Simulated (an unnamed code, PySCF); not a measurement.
Breaking the O4–H5 bond in GaH5O2 (SMILES O.[OH][GaH2]) (multiplicity 1 held, fragments rigid). Energies count from the point at 0.961 Å.
Geometry at that point (charge 0, multiplicity 1):
```xyz
8

Ga     0.46839    -0.26021    -0.16402
H      0.85843    -1.55716     0.62069
H      1.42237     0.76880    -0.85817
O     -1.26455    -0.20658    -0.81974
H     -1.73154    -1.04570    -0.78509
O     -0.44062     1.07213     1.32455
H     -1.26637     0.98198     0.80446
H     -0.16173     1.99418     1.26411
```

Unrestricted levels (U-) break spin symmetry where that is lower. Active spaces are followed from a long bond inwards. Curves can end on different states.

Frozen-core correlation. Filled d and f shells under p-block atoms count as core. Rows in 3-21G, LANL2DZ carry no dispersion term and start afresh at each structure; the Pople sets are all-electron and without relativity. LANL2DZ brings its own core potentials from Na on.

The values were computed with the unnamed code (Gaussian basis) for Hartree–Fock, density functionals and correlated methods; PySCF for 3-21G rows, LANL2DZ rows. Values without a source in brackets are computed.

Other levels give for the energy at R = 3.075 Å: U-PBE/cc-pVTZ 5.063; U-B3LYP/cc-pVTZ 5.089; U-wB97X-V/cc-pVTZ 5.161; FIC-MRCISD+Q on CASSCF(4,3)/cc-pVTZ 5.183 eV.

### Question
What do these common cheap choices give for the same quantity: R-HF/3-21G, U-HF/LANL2DZ, R-B3LYP/LANL2DZ, U-B3LYP/LANL2DZ?

### Answer
R-HF/3-21G 9.251; U-HF/LANL2DZ 3.519; R-B3LYP/LANL2DZ 6.921; U-B3LYP/LANL2DZ 4.905 eV. They span 3.519 to 9.251 eV.

Doubts at one or more of the structures used: a restricted determinant that unrestricted orbitals would lower (R-HF/3-21G); a spin-contaminated determinant (U-HF/LANL2DZ, U-B3LYP/LANL2DZ, U-PBE/cc-pVTZ, U-B3LYP/cc-pVTZ, U-wB97X-V/cc-pVTZ); active orbitals that take no part (FIC-MRCISD+Q on CASSCF(4,3)/cc-pVTZ).

The unnamed code is a program for electronic structure.
